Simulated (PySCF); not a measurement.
# Telling isomers of C6H6FOP apart by NMR

Non-relativistic, fast rotation and ring inversion assumed for equivalent nuclei, isolated molecule, one conformer. σ from GIAO-PBE0/pcSseg-1; GFN2-xTB geometry; PySCF 2.14.

References, each an isolated molecule treated in the same way: 1H (31.72 ppm) and 13C (186.93 ppm) vs TMS. Splittings of carbon signals by F and P are missing where no couplings were computed. Where no couplings were computed, multiplicities follow the n + 1 count of equivalent neighbours, and m marks all less simple cases (inequivalent or close neighbours, rings, F or P nearby). Shifts are as computed. Against solution values, carbons near 30 ppm lie about +3 ppm off and those near 130 ppm about +5 ppm. Of 1211 compounds with measured shifts, 218 miss one by over three times the rms of a fit or turn the order of signals round; such compounds aren't used in these exercises.

(1) Tabulate the signals of `COc1cccpc1F`, `COc1cccc(F)p1`, `C/C(F)=P\c1ccoc1` and their relative energies.

(2) What is the quickest way to tell COc1cccc(F)p1 from C/C(F)=P\c1ccoc1?

(3) What is the quickest way to tell COc1cccpc1F from C/C(F)=P\c1ccoc1?

(4) What is the quickest way to tell COc1cccpc1F from COc1cccc(F)p1?

Results:

(1) 
```json
{"SMILES": "COc1cccpc1F", "carbon types": "2×C 3×CH 1×CH3", "δC": "200.2, 159.7, 151.8, 135.8, 118.5, 55.1", "δH": "8.36 (m, 1H), 7.82 (m, 1H), 7.02 (m, 1H), 3.98 (s, 3H)", "E rel. (kcal/mol)": "3.3"}
{"SMILES": "COc1cccc(F)p1", "carbon types": "2×C 3×CH 1×CH3", "δC": "207.4, 205.5, 137.6, 123.8, 120.5, 59.6", "δH": "7.75 (m, 1H), 7.46 (m, 1H), 7.46 (m, 1H), 4.14 (s, 3H)", "E rel. (kcal/mol)": "0.0"}
{"SMILES": "C/C(F)=P\\c1ccoc1", "carbon types": "2×C 3×CH 1×CH3", "δC": "240.9, 152.4, 148.4, 126.6, 122.2, 26.5", "δH": "7.64 (m, 1H), 7.61 (m, 1H), 6.62 (m, 1H), 2.58 (m, 3H)", "E rel. (kcal/mol)": "16.5"}
```

Energies are electronic energies at PBE0/pcSseg-1 on these geometries, without zero-point or thermal terms, each for the one conformer computed, which needn't be the lowest.

(2) Both give the same number of carbon signals, with the same numbers of each carbon type, so the positions decide. The first has an aromatic carbon bearing oxygen (C) at 205.5 ppm, the second a substituted aromatic carbon (C) at 126.6 ppm. Their most deshielded carbons lie at 207.4 and 240.9 ppm.

(3) Both give the same number of carbon signals, with the same numbers of each carbon type, so the positions decide. The first has an aromatic carbon bearing fluorine (C) at 200.2 ppm, the second a carbon double-bonded to a heavier main-group atom (C) at 240.9 ppm. In the proton spectra the most deshielded non-exchanging signals are 8.36 (m, 1H) and 7.64 (m, 1H).

(4) Both give the same number of carbon signals, with the same numbers of each carbon type, so the positions decide. The first has an aromatic carbon bearing oxygen (C) at 159.7 ppm, the second an aromatic carbon bearing fluorine (C) at 207.4 ppm. Their most deshielded carbons lie at 200.2 and 207.4 ppm. In the proton spectra the most deshielded non-exchanging signals are 8.36 (m, 1H) and 7.75 (m, 1H).

Timing: 3 timed runs behind this (PBE0/pcSseg-1 NMR shielding; inputs of 15 atoms) needed 26 to 89 s of wall time each, on one thread of Arm Neoverse V1 or Intel Xeon Platinum 8488C (where recorded). Some hosts were shared with other jobs, which can slow a run.
